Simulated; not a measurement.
The numbers below are computed, except where a source is named.
Ts+, configuration [Rn] 5f14 6d10 7s2 7p4 (not the ground configuration). Level of theory: scalar-relativistic Kohn-Sham, BLYP, spin-polarised, spherical densities, finite nucleus; open shells are filled with parallel spins first (spin-orbit coupling, left out, can overturn this in heavy ions); Fermi nuclear charge, rms radius 6.13 fm (estimated from 0.836 A^(1/3) + 0.57 fm) (a radial shooting solver on a logarithmic mesh with Libxc functionals).

Normalised radial functions P(r) = r R(r), r in bohr:

| r | 6d up | 7s down |
|---|---|---|
| 0.001521 | 0.0001 | 0.0900 |
| 0.002439 | 0.0004 | 0.0957 |
| 0.00391 | 0.0014 | 0.0864 |
| 0.006268 | 0.0047 | 0.0503 |
| 0.01005 | 0.0146 | -0.0195 |
| 0.01611 | 0.0424 | -0.1031 |
| 0.02583 | 0.1082 | -0.1244 |
| 0.04141 | 0.2177 | 0.0084 |
| 0.06639 | 0.2741 | 0.1782 |
| 0.1064 | 0.0421 | 0.0028 |
| 0.172 | -0.3548 | -0.2384 |
| 0.2757 | -0.0321 | 0.2207 |
| 0.4421 | 0.5379 | 0.0759 |
| 0.7087 | -0.2367 | -0.4768 |
| 1.136 | -1.0090 | 0.4112 |
| 1.822 | -0.6238 | 0.8689 |
| 2.92 | -0.1383 | 0.3485 |
| 4.682 | -0.0090 | 0.0391 |
| 7.506 | -0.0001 | 0.0008 |

6d up: eigenvalue -39.280 eV, 3 radial nodes at r = 0.112, 0.281, 0.645 bohr, <r> = 1.35 bohr, 90 % of the charge inside 1.97 bohr. 7s down: eigenvalue -32.032 eV, 6 radial nodes at r = 0.00898, 0.0406, 0.107, 0.230, 0.462, 0.960 bohr, <r> = 1.85 bohr, 90 % of the charge inside 2.63 bohr.

The calculation behind this needed 0.47 s on one thread (processor not recorded).
